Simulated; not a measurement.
In(NCMe)H3 (C₂H₆InN). The state is a singlet with charge 0. Geometry PBE-D4/def2-SVP, basis def2-TZVP.

```json
{"run": "A", "HOMO (eV)": "-6.24", "LUMO (eV)": "-1.31"}
{"run": "B", "HOMO (eV)": "-5.97", "LUMO (eV)": "-1.56"}
{"run": "C", "HOMO (eV)": "-9.32", "LUMO (eV)": "1.09"}
{"run": "D", "HOMO (eV)": "-7.12", "LUMO (eV)": "-0.47"}
{"run": "E", "HOMO (eV)": "-8.21", "LUMO (eV)": "0.45"}
```

In the def2 sets In takes a core potential; there is no spin–orbit coupling.

Q: The runs used BHLYP, PBE, PBE0, r2SCAN, ωB97M-V. Estimate which is which.

A: A r2SCAN (0 % exact exchange); B PBE (0 % exact exchange); C ωB97M-V (range-separated); D PBE0 (25 % exact exchange); E BHLYP (50 % exact exchange). Exact exchange lowers occupied and raises empty levels; among semilocal functionals meta-GGAs tend to open the gap a little, and such runs are hard to tell apart. The gap grows from 4.41 eV (PBE) to 10.41 eV (ωB97M-V).

Timing: 5 timed runs behind this (inputs of 10 atoms) took 3.1 to 13 s of wall time each (median 4.2 s), on 2 threads of Arm Neoverse V1. The hosts were shared with other jobs. The program was a development build.
